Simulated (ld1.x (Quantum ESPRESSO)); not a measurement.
Pu (Z = 94): PAW pseudisation with PBE, scalar-relativistic reference atom.

plutonium, PAW, made with ld1.x (Quantum ESPRESSO) 7.5 (PBE, scalar-relativistic). Core [Xe] 4f14 5d10, reference 5f6 6s2 6p6 6d0 7s2 7p0. Waves: 6s (bound): rcut 1.95, rcutus 2.10 bohr; 7s (bound): rcut 1.95, rcutus 2.10 bohr; 6p (bound): rcut 2.30, rcutus 2.70 bohr; 7p (bound, empty): rcut 2.30, rcutus 2.70 bohr; 6d (bound, empty): rcut 2.95, rcutus 3.15 bohr; 6d channel at 3 Ry: rcut 2.95, rcutus 3.15 bohr; 5f (bound): rcut 1.75, rcutus 1.90 bohr; 5f channel at 3.3 Ry: rcut 1.75, rcutus 1.90 bohr. Local part: all-electron potential smoothed inside 3.05 bohr (lloc = -1). Core correction: Bessel-smoothed model core inside 1.05 bohr. Augmentation charge: BESSEL, radius 1.75 bohr.

Results:

```json
{
 "Cutoffs needed": "40 Ry and 70 Ry (the cutoffs (Ry, on a coarse ladder) from which the occupation-weighted sum of valence levels, in a spherical-Bessel basis at the reference potential, stays within 10 and 1 mRy of its value at 400 Ry)",
 "Ghost test": "no extra level below or beside the all-electron valence levels (s, p, d, f tested) (spherical-Bessel basis up to 400 Ry, 20 bohr box)",
 "Largest excitation error": "+61 meV (all-electron minus pseudo) for 5f5 6s2 6p6 6d0 7s0 7p0, out of 7 test configurations",
 "Lowest eigenvalue of the overlap operator": "0.14 (p channel)"
}
```

Generation and tests took about 3.8 s on one core of a shared server CPU.
